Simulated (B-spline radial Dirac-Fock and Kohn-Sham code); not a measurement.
**Core and valence levels of Np⁵²⁺**

System: the Np⁵²⁺ ion, configuration [Kr] 4d5; nuclear rms radius 5.7436 fm (A = 237).

Input file task.json (cfg lists n, l and occupation; rrms is the nuclear radius in fm):

```json
{"items": [{
  "Z": 93,
  "q": 52,
  "cfg": [[1, 0, 2], [2, 0, 2], [2, 1, 6], [3, 0, 2], [3, 1, 6], [3, 2, 10], [4, 0, 2], [4, 1, 6], [4, 2, 5]],
  "A": 237,
  "rrms": 5.7436,
  "do": ["binding"]
}]}
```

Launch: `python xray_run.py task.json out`

Model: Dirac-Fock energy differences between relaxed states, corrected for Breit and QED terms. Program: a B-spline atomic structure program. No correlation. Energies are counted from the vacuum level.

All terms are in eV, carry their sign (relaxation lowers the binding energy) and add up to the binding energy; ⟨r⟩ is the mean radius of the orbital in the initial state.

```
subshell  −ε (Koopmans)  relaxation    Gaunt  retardation      QED  binding energy  ⟨r⟩ (bohr)
      1s       122242.6      -70.36  -554.97        54.14  -266.16        121405.2       0.013
      2s        25304.5      -29.31   -69.44         5.57   -44.38         25167.0       0.056
   2p1/2        24480.6      -34.90  -115.17        10.92    -3.71         24337.7       0.045
   2p3/2        20434.3      -28.98   -73.27        17.34    -5.86         20343.5       0.055
      3s         8427.4       -8.00   -15.13         1.29   -10.70          8394.9       0.143
   3p1/2         8060.4       -9.09   -24.39         1.98    -1.23          8027.7       0.134
   3p3/2         7091.5       -7.29   -15.41         3.77    -1.65          7070.9       0.152
   3d3/2         6524.4       -9.63   -11.16         1.07     0.71          6505.4       0.131
   3d5/2         6329.7       -8.90    -8.08         1.17     0.23          6314.1       0.136
      4s         3841.7       -1.29    -4.91         0.51    -3.42          3832.6       0.292
   4p1/2         3669.6       -1.43    -7.64         0.70    -0.38          3660.8       0.287
   4p3/2         3357.5       -1.14    -4.85         1.30    -0.54          3352.3       0.313
      4d         3071.2       -1.24    -2.77         0.47     0.12          3067.8       0.308
```

For the deepest level, K (1s), the Breit terms make up -0.413 % of the binding energy, QED -0.219 % and orbital relaxation -0.058 %.

Spin-orbit splittings: 2p 3994.2 eV, 3p 956.7 eV, 3d 191.4 eV, 4p 308.5 eV.

Going to the tabulated ground configuration of the next ion removes an electron from N4,5 (4d), computed at 3067.8 eV. NIST lists 3041 ± 4 eV as the ionisation energy of this species (theoretical), -26.80 eV from the computed value. Where a p, d or f shell is open in either ion the computed value averages over both j values and all terms, while the table refers to the lowest levels; that difference holds spin-orbit splitting (largest in heavy or highly charged ions), term energies where several electrons share open shells, and correlation, and it can reach 10 % or more.
